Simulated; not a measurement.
Input:

Input:
```yaml
crystal:
  periodic: [false, false, false]
  atoms:
    - {symbol: Zr, position_ang: [-0.00000000, -0.00000000, -0.35013078]}
    - {symbol: F, position_ang: [0.00000000, 0.00000000, 1.55613679]}
basis:
  gaussian:
    orbitals: def2-TZVP
hamiltonian:
  xc: {name: SVWN5}
magnetization: {spin_polarized: true, initial_magnetization: 3}
relax: {f_tol: 0.003, max_steps: 100}
```

What final total energy does it print?

-146.14961 Eh (SVWN5/def2-TZVP). The basis has 71 functions.

The spin state was set by rule; other spins were not relaxed.
